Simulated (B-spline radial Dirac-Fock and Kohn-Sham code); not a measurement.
Method: Dirac-Fock densities. Computed with a radial finite-basis atomic code.

Question: This computed X-ray form factor belongs to an atom or ion in its tabulated ground configuration. Which?

```tsv
sin θ/λ (Å⁻¹)	f₀
0.15	48.659
0.2	48.397
0.7	42.332
0.9	38.727
1.1	34.905
1.4	29.358
1.6	26.071
1.8	23.239
3	14.390
```

Answer: Lr⁵⁴⁺, with 49 electrons in [Kr] 4d10 4f3. f₀ tends to the number of electrons as s goes to zero, which the first rows give only roughly, and the rate of fall reflects the nuclear charge, 103.

Question: This computed X-ray form factor belongs to an atom or ion in its tabulated ground configuration. Which?

```tsv
sin θ/λ (Å⁻¹)	f₀
0.05	35.924
0.1	35.700
0.3	33.465
0.5	29.762
0.9	21.915
1	20.308
1.8	11.972
3	6.070
3.5	5.193
```

Answer: Pm²⁵⁺, with 36 electrons in [Ar] 3d10 4s2 4p6. f₀ tends to the number of electrons as s goes to zero, which the first rows give only roughly, and the rate of fall reflects the nuclear charge, 61.

Question: This computed X-ray form factor belongs to an atom or ion in its tabulated ground configuration. Which?

```
sin θ/λ (Å⁻¹)      f₀
         0.06  56.873
         0.07  56.827
         0.09  56.715
         0.13  56.407
         0.15  56.213
         0.32  53.547
         0.38  52.222
         0.55  47.662
         1.14  29.810
```

Answer: Ra³¹⁺, with 57 electrons in [Kr] 4d10 4f11. f₀ tends to the number of electrons as s goes to zero, which the first rows give only roughly, and the rate of fall reflects the nuclear charge, 88.

Question: This computed X-ray form factor belongs to an atom or ion in its tabulated ground configuration. Which?

```
sin θ/λ (Å⁻¹)      f₀
         0.15  54.489
         0.25  53.597
          0.3  52.996
         0.35  52.299
         0.45  50.640
          0.5  49.691
          0.7  45.293
          1.8  21.688
          3.5  11.552
```

Answer: Cf⁴³⁺, with 55 electrons in [Kr] 4d10 4f9. f₀ tends to the number of electrons as s goes to zero, which the first rows give only roughly, and the rate of fall reflects the nuclear charge, 98.
